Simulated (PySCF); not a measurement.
HCl$_{3}$HfO, charge +2, triplet, geometry from GFN2-xTB of the parent state (such geometries of metal compounds can be far from the true shape) (the multiplicity is a formal guess) (core potentials on Hf); DF-B3LYP/def2-SV(P) (PySCF).

Input for PySCF:
```python
from pyscf import gto, scf, dft

mol = gto.Mole()
mol.atom = '''
    Hf   -0.253917    0.023804   -0.007038
    Cl    2.053705   -0.284852   -0.145681
    Cl    0.784120    0.821689    1.986196
    Cl   -0.681395   -0.857582   -2.040981
    O    -1.963154    0.438220    0.503379
    H    -2.672031    0.233031   -0.112376
'''
mol.basis = 'def2-sv(p)'
mol.ecp = {'Hf': 'def2-sv(p)'}
mol.charge = 2
mol.spin = 2
mol.verbose = 4
mol.build()

mf = dft.ROKS(mol)
mf.xc = 'b3lyp'
mf = mf.density_fit(auxbasis='def2-universal-jkfit')
mf.kernel()
```

It wrote (shortened):

```
PySCF version 2.14.0

[INPUT] verbose = 4
[INPUT] num. atoms = 6
[INPUT] num. electrons = 70
[INPUT] charge = 2
[INPUT] spin (= nelec alpha-beta = 2S) = 2
[INPUT] symmetry False subgroup None
[INPUT] Mole.unit = angstrom
[INPUT] Symbol           X                Y                Z      unit          X                Y                Z       unit  Magmom
[INPUT]  1 Hf    -0.253917000000   0.023804000000  -0.007038000000 AA   -0.479833588371   0.044983040669  -0.013299892465 Bohr   0.0
[INPUT]  2 Cl     2.053705000000  -0.284852000000  -0.145681000000 AA    3.880939990650  -0.538292266035  -0.275297191553 Bohr   0.0
[INPUT]  3 Cl     0.784120000000   0.821689000000   1.986196000000 AA    1.481772048794   1.552767169568   3.753366469707 Bohr   0.0
[INPUT]  4 Cl    -0.681395000000  -0.857582000000  -2.040981000000 AA   -1.287649932648  -1.620595109357  -3.856895115441 Bohr   0.0
[INPUT]  5 O     -1.963154000000   0.438220000000   0.503379000000 AA   -3.709823400344   0.828115782307   0.951248446857 Bohr   0.0
[INPUT]  6 H     -2.672031000000   0.233031000000  -0.112376000000 AA   -5.049406786348   0.440364768534  -0.212359862974 Bohr   0.0

nuclear repulsion = 379.342695939158
number of shells = 43
number of NR pGTOs = 186
number of NR cGTOs = 95
basis = def2-sv(p)
ecp = {'Hf': 'def2-sv(p)'}

******** <class 'pyscf.df.df_jk.DFROKS'> ********
method = DFROKS
initial guess = minao
damping factor = 0
level_shift factor = 0
DIIS = <class 'pyscf.scf.diis.CDIIS'>
diis_start_cycle = 1
diis_space = 8
diis_damp = 0
SCF conv_tol = 1e-09
SCF conv_tol_grad = None
SCF max_cycles = 50
direct_scf = False
num. doubly occ = 34  num. singly occ = 2
XC library pyscf.dft.libxc version 7.1.2
    S. Lehtola, C. Steigemann, M. J. T. Oliveira, and M. A. L. Marques,  SoftwareX 7, 1–5 (2018)
XC functionals = b3lyp
    P. J. Stephens, F. J. Devlin, C. F. Chabalowski, and M. J. Frisch,  J. Phys. Chem. 98, 11623 (1994)
radial grids:
    Treutler-Ahlrichs [JCP 102, 346 (1995); DOI:10.1063/1.469408] (M4) radial grids

becke partition: Becke, JCP 88, 2547 (1988); DOI:10.1063/1.454033
pruning grids: <function nwchem_prune>
grids dens level: 3
symmetrized grids: False
atomic radii adjust function: <function treutler_atomic_radii_adjust>
small_rho_cutoff = 0
Set gradient conv threshold to 3.16228e-05
tot grids = 104328
******** <class 'pyscf.df.df.DF'> ********
auxbasis = def2-universal-jkfit
init E= -1491.83056921613
  HOMO = -0.459713610993071  LUMO = -0.386141608156276  gap/eV = 2.00200
cycle= 1 E= -1503.00050305345  delta_E= -11.2  |g|= 0.93  |ddm|= 5.48
  HOMO = -0.504239804271264  LUMO = -0.478217486571764  gap/eV = 0.70810
cycle= 2 E= -1500.3774414546  delta_E= 2.62  |g|= 2.64  |ddm|= 2.14

WARN: HOMO -0.350150409875828 >= LUMO -0.69790966896298

cycle= 3 E= -1501.87361193956  delta_E= -1.5  |g|= 1.26  |ddm|= 3.15
  HOMO = -0.674431779408099  LUMO = -0.516175652818335  gap/eV = 4.30637
cycle= 4 E= -1503.09066808007  delta_E= -1.22  |g|= 0.623  |ddm|= 2.79
  HOMO = -0.697601944562852  LUMO = -0.56710522939372  gap/eV = 3.55100
cycle= 5 E= -1503.08535337567  delta_E= 0.00531  |g|= 0.542  |ddm|= 1.15
  HOMO = -0.652725548969841  LUMO = -0.57385284655291  gap/eV = 2.14624
cycle= 6 E= -1503.11996530697  delta_E= -0.0346  |g|= 0.459  |ddm|= 1.12
  HOMO = -0.682130185862931  LUMO = -0.554970519323884  gap/eV = 3.46019
cycle= 7 E= -1503.15653423806  delta_E= -0.0366  |g|= 0.341  |ddm|= 0.495
  HOMO = -0.689454713778557  LUMO = -0.549840459320037  gap/eV = 3.79910
cycle= 8 E= -1503.17158604461  delta_E= -0.0151  |g|= 0.301  |ddm|=  1.1
  HOMO = -0.684984059609654  LUMO = -0.550980710806481  gap/eV = 3.64642
cycle= 9 E= -1503.19388904391  delta_E= -0.0223  |g|= 0.208  |ddm|= 0.117
  HOMO = -0.679621920890022  LUMO = -0.551061842968468  gap/eV = 3.49830
cycle= 10 E= -1503.21180760853  delta_E= -0.0179  |g|= 0.106  |ddm|= 0.187
  HOMO = -0.677149215987052  LUMO = -0.551222038494323  gap/eV = 3.42665
cycle= 11 E= -1503.21608285185  delta_E= -0.00428  |g|= 0.058  |ddm|= 0.103
  HOMO = -0.676986900524206  LUMO = -0.552282241209368  gap/eV = 3.39339
cycle= 12 E= -1503.21720189717  delta_E= -0.00112  |g|= 0.0372  |ddm|= 0.0673
  HOMO = -0.675383983334263  LUMO = -0.552389666753891  gap/eV = 3.34685
cycle= 13 E= -1503.21747077331  delta_E= -0.000269  |g|= 0.0307  |ddm|= 0.0312
  HOMO = -0.67505257044316  LUMO = -0.55231514100208  gap/eV = 3.33986
cycle= 14 E= -1503.21767410777  delta_E= -0.000203  |g|= 0.0201  |ddm|= 0.012
  HOMO = -0.674887446897557  LUMO = -0.551849218744739  gap/eV = 3.34804
cycle= 15 E= -1503.21780310017  delta_E= -0.000129  |g|= 0.00526  |ddm|= 0.0216
  HOMO = -0.675360591544754  LUMO = -0.551764498971892  gap/eV = 3.36322
cycle= 16 E= -1503.21781192009  delta_E= -8.82e-06  |g|= 0.00311  |ddm|= 0.00493
  HOMO = -0.675500339051455  LUMO = -0.551818690896759  gap/eV = 3.36555
cycle= 17 E= -1503.21781177272  delta_E= 1.47e-07  |g|= 0.00336  |ddm|= 0.00348
  HOMO = -0.675712002410242  LUMO = -0.551775565290496  gap/eV = 3.37248
cycle= 18 E= -1503.21781605984  delta_E= -4.29e-06  |g|= 0.00124  |ddm|= 0.00427
  HOMO = -0.675792790637626  LUMO = -0.551781028266552  gap/eV = 3.37453
cycle= 19 E= -1503.21781662229  delta_E= -5.62e-07  |g|= 0.000341  |ddm|= 0.00265
  HOMO = -0.675784494534471  LUMO = -0.551768391032339  gap/eV = 3.37465
cycle= 20 E= -1503.21781667936  delta_E= -5.71e-08  |g|= 3.55e-05  |ddm|= 0.000813
  HOMO = -0.675781625671164  LUMO = -0.551770333134114  gap/eV = 3.37452
cycle= 21 E= -1503.21781668051  delta_E= -1.16e-09  |g|= 3.7e-05  |ddm|= 0.000187
  HOMO = -0.675787243919545  LUMO = -0.551769758804263  gap/eV = 3.37469
cycle= 22 E= -1503.21781668147  delta_E= -9.59e-10  |g|= 8.01e-06  |ddm|= 0.000172
  HOMO = -0.675786188549264  LUMO = -0.551769066872678  gap/eV = 3.37468
Extra cycle  E= -1503.21781668112  delta_E= 3.53e-10  |g|= 3.41e-05  |ddm|= 3.94e-05
converged SCF energy = -1503.21781668112
```
